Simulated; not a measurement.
Input (RPA@PBE/def2-QZVPP): A basis named .json is the Basis Set Exchange file of that set.

Input:
```yaml
crystal:
  periodic: [false, false, false]
  atoms:
    - {symbol: Ga, position_ang: [-0.00000000, -0.00000000, -0.75169122]}
    - {symbol: Cl, position_ang: [0.00000000, 0.00000000, 1.37073104]}
basis:
  gaussian:
    orbitals: def2-QZVPP.json
hamiltonian:
  xc: pbe
total_charge: 1
magnetization: {spin_polarized: true, initial_magnetization: 1}
correlation: {method: rpa, electrons: outside_noble_gas}
```

End of the output:

```
WARN dft: RAYON_NUM_THREADS=1 ignored (pool sized by the plan → 1); use --threads N
Functional definition: PBE
integrals: 0.22 GiB planned
1018 factors; integrals over basis functions are off by at most 1.0e-3 eV
mean field: 0.57 GiB planned
mean field evaluation 1: about -64872.4842 eV, gradient 4.4e1 eV
mean field evaluation 2: about -64872.4848 eV, gradient 4.4e1 eV
mean field evaluation 4: about -64880.3852 eV, gradient 1.3e1 eV
mean field evaluation 8: about -64881.6917 eV, gradient 2.7e-1 eV
mean field evaluation 16: about -64881.6916 eV, gradient 7.2e-5 eV
mean field evaluation 32: about -64881.4466 eV, gradient 6.5e0 eV
mean field evaluation 64: about -64853.0394 eV, gradient 2.1e1 eV
mean field -64881.69161923 eV, -2384.3581886164 hartree, gradient 2.5e-6 eV, S^2 0.752756; 3 other end points of the search recorded, 0 dependent functions left out
19 core orbitals not correlated
reference -64831.59564256 eV, -2382.5171954302 hartree; 5, 4 occupied and 135, 136 virtual orbitals, 1018 factors
Total energy: -64843.11234062 eV, -2382.9404262776 hartree
```
